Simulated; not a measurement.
Reactions of Ge2H12Si3, SMILES `[SiH3][SiH2][GeH2][SiH2][GeH3]`.

Calculated with an electronic-structure code (gas phase, PBE0-D4/def2-TZVP geometries, no zero-point term in ΔE). CBS: MP2 limit from def2 TZ/QZ plus the TZ coupled-cluster correction, frozen cores. This one scheme is used for every species. DFT in def2-TZVPP. def2 core potentials past Kr. For Ge, Se, Sn outer-core shells are correlated without core-valence functions, which leaves a few kJ/mol of doubt a bond. Scalar relativity is left out up to krypton. Each species was taken in one conformer, which may not be the lowest.

```json
{"reaction": "`[SiH3][SiH2][GeH2][SiH2][GeH3]` + `[F][SnH]([Cl])[GeH3]` → `[F][SnH]([SiH3])[Cl]` + `[GeH3][SiH2][GeH2][SiH2][GeH3]`", "B2PLYP (eV)": "0.04", "PBE-D4 (eV)": "0.05", "ωB97M-V (eV)": "0.02", "ωB97X-V (eV)": "0.04", "CCSD(T)/CBS(def2) (eV)": "0.03"}
{"reaction": "`[SiH3][SiH2][GeH2][SiH2][GeH3]` + `BN` → `[GeH3][SiH2][GeH3]` + `NB[SiH2][SiH3]`", "B2PLYP (eV)": "0.39", "PBE-D4 (eV)": "0.42", "ωB97M-V (eV)": "0.44", "ωB97X-V (eV)": "0.41", "CCSD(T)/CBS(def2) (eV)": "0.47"}
{"reaction": "`[SiH3][SiH2][GeH2][SiH2][GeH3]` + `CO[SiH2][SiH3]` → `CO[SiH2][GeH3]` + `[SiH3][SiH2][GeH2][SiH2][SiH3]`", "B2PLYP (eV)": "0.01", "PBE-D4 (eV)": "-0.02", "ωB97M-V (eV)": "0.00", "ωB97X-V (eV)": "0.01", "CCSD(T)/CBS(def2) (eV)": "0.00"}
{"reaction": "`[SiH3][SiH2][GeH2][SiH2][GeH3]` + `C=[C]([GeH3])[SeH]` → `[GeH3][SiH2][GeH2][SiH2][GeH3]` + `C=C([SiH3])[SeH]`", "B2PLYP (eV)": "-0.30", "PBE-D4 (eV)": "-0.28", "ωB97M-V (eV)": "-0.33", "ωB97X-V (eV)": "-0.28", "CCSD(T)/CBS(def2) (eV)": "-0.29"}
```

Largest T1 diagnostic: 0.014, for `NB[SiH2][SiH3]`.

Wall times of runs on species here (6 to 17 atoms): PBE-D4/def2-TZVPP single point (12 runs), 0.7 to 6 s each on 2 to 4 threads, plus one NVIDIA H100 GPU for 3 of the runs; PBE0-D4/def2-TZVP vibrational analysis (6 runs), 9 s to 2.9 min each on 2 to 4 threads. They ran on various AMD EPYC, Arm Neoverse and Intel Xeon processors (where recorded). Some hosts and some GPUs were shared, and the program was a development build.
